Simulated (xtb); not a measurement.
xtb input (GFN-FF):

```bash
xtb mol.xyz --gfnff --opt tight --chrg 0 --uhf 1
```
mol.xyz:
```
4

Si     1.53523423    -1.06890713     0.05862114
I     -0.46260465     0.35472738    -0.01782576
H      1.47008769    -1.91189127     1.27975967
H      1.55467962    -1.92396005    -1.15569020
```

Output:

```
-----------------------------------------------------------
     |                   =====================                   |
     |                           x T B                           |
     |                   =====================                   |
     |                         S. Grimme                         |
     |          Mulliken Center for Theoretical Chemistry        |
     |                    University of Bonn                     |
      -----------------------------------------------------------

   xtb is free software: you can redistribute it and/or modify it under
   the terms of the GNU Lesser General Public License as published by
   the Free Software Foundation, either version 3 of the License, or
   (at your option) any later version.

   xtb is distributed in the hope that it will be useful,
   but WITHOUT ANY WARRANTY; without even the implied warranty of
   MERCHANTABILITY or FITNESS FOR A PARTICULAR PURPOSE.  See the
   GNU Lesser General Public License for more details.

   Cite this work as:
   * C. Bannwarth, E. Caldeweyher, S. Ehlert, A. Hansen, P. Pracht,
     J. Seibert, S. Spicher, S. Grimme, WIREs Comput. Mol. Sci., 2020, 11,
     e01493. DOI: 10.1002/wcms.1493

   for GFN2-xTB:
   * C. Bannwarth, S. Ehlert and S. Grimme., J. Chem. Theory Comput., 2019,
     15, 1652-1671. DOI: 10.1021/acs.jctc.8b01176
   for GFN1-xTB:
   * S. Grimme, C. Bannwarth, P. Shushkov, J. Chem. Theory Comput., 2017,
     13, 1989-2009. DOI: 10.1021/acs.jctc.7b00118
   for GFN0-xTB:
   * P. Pracht, E. Caldeweyher, S. Ehlert, S. Grimme, ChemRxiv, 2019, preprint.
     DOI: 10.26434/chemrxiv.8326202.v1
   for GFN-FF:
   * S. Spicher and S. Grimme, Angew. Chem. Int. Ed., 2020, 59, 15665-15673.
     DOI: 10.1002/anie.202004239

   for ALPB and GBSA implicit solvation:
   * S. Ehlert, M. Stahn, S. Spicher, S. Grimme, J. Chem. Theory Comput.,
     2021, 17, 4250-4261. DOI: 10.1021/acs.jctc.1c00471

   for ddCOSMO and CPCM-X implicit solvation:
   * M. Stahn, S. Ehlert, S. Grimme, J. Phys. Chem. A,
     2023, XX, XXXX-XXXX. DOI: 10.1021/acs.jpca.3c04382

   for DFT-D4:
   * E. Caldeweyher, C. Bannwarth and S. Grimme, J. Chem. Phys., 2017,
     147, 034112. DOI: 10.1063/1.4993215
   * E. Caldeweyher, S. Ehlert, A. Hansen, H. Neugebauer, S. Spicher,
     C. Bannwarth and S. Grimme, J. Chem. Phys., 2019, 150, 154122.
     DOI: 10.1063/1.5090222
   * E. Caldeweyher, J.-M. Mewes, S. Ehlert and S. Grimme, Phys. Chem. Chem. Phys.
     2020, 22, 8499-8512. DOI: 10.1039/D0CP00502A

   for sTDA-xTB:
   * S. Grimme and C. Bannwarth, J. Chem. Phys., 2016, 145, 054103.
     DOI: 10.1063/1.4959605

   in the mass-spec context:
   * V. Asgeirsson, C. Bauer and S. Grimme, Chem. Sci., 2017, 8, 4879.
[...]
   maximum displ.:     0.0010725 α      in ANC's #3, #2, #5, ...

   *** GEOMETRY OPTIMIZATION CONVERGED AFTER 9 ITERATIONS ***

------------------------------------------------------------------------
 total energy gain   :        -0.0132445 Eh       -8.3110 kcal/mol
 total RMSD          :         0.6168242 a0        0.3264 Å
 total power (kW/mol):        -3.8637137 (step)********** (real)
------------------------------------------------------------------------

 ANCopt (total)                0 d,  0 h,  0 min,  0.002 sec
 optimizer setup                ...        0 min,  0.000 sec (  6.734%)
 model hessian                  ...        0 min,  0.000 sec ( 12.128%)
 ANC generation                 ...        0 min,  0.000 sec ( 10.632%)
 coordinate transformation      ...        0 min,  0.000 sec (  2.244%)
 single point calculation       ...        0 min,  0.000 sec ( 18.225%)
 optimization log               ...        0 min,  0.000 sec ( 13.746%)
 hessian update                 ...        0 min,  0.000 sec (  1.310%)
 rational function              ...        0 min,  0.000 sec ( 14.932%)

================
 final structure:
================
4
 xtb: 6.7.1 (edcfbbe)
Si           1.83387546715305       -0.91154472622814        0.06821421838898
I           -0.36722958959154        0.11598220252404       -0.01332994508905
H            1.28304937041702       -1.87262228291437        0.98567807756015
H            1.34770164202147       -1.88184626338153       -0.87569750086008

 Bond Distances (Angstroems)
 ---------------------------
Si1-I2=2.4305        Si1-H3=1.4383        Si1-H4=1.4383        I2-Si1=2.4305        H3-Si1=1.4383        H4-Si1=1.4383
 Si H  Rav=1.4383 sigma=0.0000  Rmin=1.4383  Rmax=1.4383     2
 I  Si Rav=2.4305 sigma=0.0000  Rmin=2.4305  Rmax=2.4305     1

 selected bond angles (degree)
 --------------------
H3-Si1-I2= 87.54               H4-Si1-I2= 87.54               H4-Si1-H3= 80.70

 selected dihedral angles (degree)
 ---------------------------------

           -------------------------------------------------
          |                Final Singlepoint                |
           -------------------------------------------------
         :::::::::::::::::::::::::::::::::::::::::::::::::::::
         ::                     SUMMARY                     ::
         :::::::::::::::::::::::::::::::::::::::::::::::::::::
         :: total energy              -0.269873429384 Eh    ::
         :: gradient norm              0.000184821578 Eh/a0 ::
         ::.................................................::
         :: bond energy               -0.283711783854 Eh    ::
         :: angle energy               0.000144424373 Eh    ::
         :: torsion energy             0.000000000000 Eh    ::
         :: repulsion energy           0.017532714192 Eh    ::
         :: electrostat energy        -0.002265041199 Eh    ::
         :: dispersion energy         -0.001573742886 Eh    ::
         :: HB energy                 -0.000000000011 Eh    ::
         :: XB energy                  0.000000000000 Eh    ::
         :: bonded atm energy          0.000000000000 Eh    ::
         :: external energy            0.000000000000 Eh    ::
         :: add. restraining           0.000000000000 Eh    ::
         :: total charge               0.000000000000 e     ::
         :::::::::::::::::::::::::::::::::::::::::::::::::::::

           -------------------------------------------------
          |                Property Printout                |
           -------------------------------------------------

molecular dipole:
                 x           y           z       tot (Debye)
 q only:        0.378      -0.253       0.014       1.157
           -------------------------------------------------
          |                Geometry Summary                 |
           -------------------------------------------------

      molecular mass/u    :      157.0058521
   center of mass at/Å    :        0.0481120      -0.0934157       0.0021340
  moments of inertia/u·Å² :        0.4006708E+01   0.1451189E+03   0.1456291E+03
rotational constants/cm⁻¹ :        0.4207352E+01   0.1161643E+00   0.1157573E+00

 * 3 selected distances

     #   Z          #   Z                                           value/Å
     1  14 Si       2  53 I                                       2.4304990 (max)
     1  14 Si       3   1 H                                       1.4383392 (min)
     1  14 Si       4   1 H                                       1.4383392

 * 2 distinct bonds (by element types)

   Z      Z             #   av. dist./Å        max./Å        min./Å
   1 H   14 Si          2     1.4383392     1.4383392     1.4383392
  14 Si  53 I           1     2.4304990     2.4304990     2.4304990

optimized geometry written to: xtbopt.xyz

           -------------------------------------------------
          | TOTAL ENERGY               -0.269873429384 Eh   |
          | GRADIENT NORM               0.000184821578 Eh/α |
           -------------------------------------------------
########################################################################
[WARNING] Runtime exception occurred
-1- gfnff_setup: Could not read topology file.
########################################################################

------------------------------------------------------------------------
------------------------------------------------------------------------
 total:
Note: The following floating-point exceptions are signalling: IEEE_UNDERFLOW_FLAG IEEE_DENORMAL
normal termination of xtb
 SCF:
 ANC optimizer:
```
